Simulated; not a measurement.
Reactions of `CC(Cl)BN`.

Computed with an electronic-structure code on PBE0-D4/def2-TZVP structures; ΔE is electronic, products minus reactants. CBS: MP2 limit from def2 TZ/QZ plus the TZ coupled-cluster correction, frozen cores. This one scheme is used for every species. Double bonds are as drawn, so ΔE can hold a change between cis and trans. For Br, Ge outer-core shells are correlated without core-valence functions, which leaves a few kJ/mol of doubt a bond. Scalar relativity is left out up to krypton. One conformer a species, not always the lowest. Close contacts that the SMILES don't draw, and that count in the energies: Cl···B 2.30 Å in `CBC(C)Cl`.

| reaction | MP2/CBS(def2) (kJ/mol) | CCSD(T)/CBS(def2) (kJ/mol) |
| --- | --- | --- |
| `CC(Cl)BN` + CH₃NH₂ → `CNBN` + `CCCl` | -96 | -95 |
| `CC(Cl)BN` + `C/C(Br)=C\F` → `C/C(BN)=C\F` + `CC(Cl)Br` | -28 | -26 |
| `CC(Cl)BN` + `[Cl][Al]1[CH2][O]1` → `N[BH][Al]1[CH2][O]1` + `CC(Cl)Cl` | 237 | 230 |
| `CC(Cl)BN` + `OC[SiH2]F` → `NBOC[SiH2]F` + `CCCl` | -118 | -117 |
| `CC(Cl)BN` + HBr → `CC(Cl)Br` + `BN` | 53 | 57 |
| `CC(Cl)BN` + `CCN` → `CCNBN` + `CCCl` | -97 | -95 |
| `CC(Cl)BN` + `ClC[SiH2]Cl` → `NB[SiH2]Cl` + `CC(Cl)CCl` | 39 | 35 |
| `CC(Cl)BN` + `C[BH][GeH3]` → `N[BH][GeH3]` + `CBC(C)Cl` | -17 | -14 |
| `CC(Cl)BN` + `OCF` → `NBOCF` + `CCCl` | -112 | -112 |
| `CC(Cl)BN` + `N[CH]([SiH3])[ZnH]` → `NBC(N)[SiH3]` + `C[CH](Cl)[ZnH]` | -7 | -7 |

Largest T1 diagnostic: 0.017, for `N[BH][Al]1[CH2][O]1`.

Wall-clock times of runs on species here (2 to 14 atoms): PBE0-D4/def2-TZVP relaxation (27 runs), 2.5 s to 1.8 min each on 2 to 4 threads, plus one NVIDIA H100 GPU for one of the runs; PBE0-D4/def2-TZVP vibrational analysis (19 runs), 3.5 s to 4 min each on 2 to 4 threads. They ran on various AMD EPYC, Arm Neoverse and Intel Xeon processors (where recorded). Some hosts and some GPUs were shared, so the times are rough. The program was a development build.
